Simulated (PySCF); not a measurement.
# What settings do to a single point of [OsO2(CH3)2]2+

The sound run of [OsO2(CH3)2]2+ (singlet) uses PySCF 2.14.0, RKS PBE, Os def2-SVP with ECP60, O def2-SVP, C def2-SVP, H def2-SVP; non-relativistic Hamiltonian with scalar-relativistic core potentials where named; density fitting; no spin-orbit coupling, grid (50, 194), threshold 1e-8 Eh and 55 cycles, at the relaxed geometry:

```xyz
11

Os    0.2196    0.0634   -0.0522
O     1.6639   -0.7890    0.1418
O     0.0807    1.7337    0.1486
C    -2.8857   -0.6755   -0.0179
H    -3.4897   -1.2850   -0.7662
H    -3.3058   -1.1675    0.9130
H    -3.1449    0.3982   -0.0947
C    -1.5019   -1.0671   -0.1379
H    -0.9378   -0.6134   -1.2442
H    -0.2602   -0.2470    1.4676
H    -1.2462   -2.1554   -0.0532
```

There Os1 has a Mulliken charge of 1.06 e and the dipole about the centre of mass is 10.44 D. Each run below changes one thing and starts from free metal ions and neutral atoms unless it says otherwise; with 55 cycles, smearing, a level shift and second-order steps follow where DIIS fails, and their cycles count. Energy shifts count from the sound run.

| change | outcome | cycles | energy shift (eV) | largest force component (eV/Å) | charge on Os1 (e) | dipole about the centre of mass (D) |
| --- | --- | --- | --- | --- | --- | --- |
| start from a density of up to 30 smeared cycles (not counted) | converged | 10 | 0.0000 | 0.01 | 1.06 | 10.43 |
| O2 put 1.1 Å from Os1, limit 82 cycles | converged | 13 | 32.91 | 164.35 | 1.23 | 9.04 |

Q: One further run converged with energy shift (eV) -8.60, largest force component (eV/Å) 17.39, charge on Os1 (e) 0.92, dipole about the centre of mass (D) 10.95. Which change was it?
A. all coordinates × 1.12
B. grid (10, 14)
C. threshold 1e-05

A: B.

Q: And the other changes listed?

A: 
```tsv
change	outcome	cycles	energy shift (eV)	largest force component (eV/Å)	charge on Os1 (e)	dipole about the centre of mass (D)
threshold 1e-05	converged	16	0.0001	0.02	1.06	10.43
all coordinates × 1.12	converged	24	3.79	6.72	0.89	12.56
```

Unsound on purpose, so not properties of the compound: O2 put 1.1 Å from Os1, limit 82 cycles; grid (10, 14).

Forces carry noise of the integration grid, about 0.01 to 0.03 eV/Å.

On relaxing from the template, bonds within or between ligands changed, so the formula names the start rather than the bonding at the end. No frequency check is given that shows the relaxed geometry to be a minimum.

Cost: 7 timed runs behind this (inputs of 11 atoms) took 5.5 to 80 s of wall time each (median 7.8 s), on 2 threads of Arm Neoverse V1. The hosts were shared with other jobs.
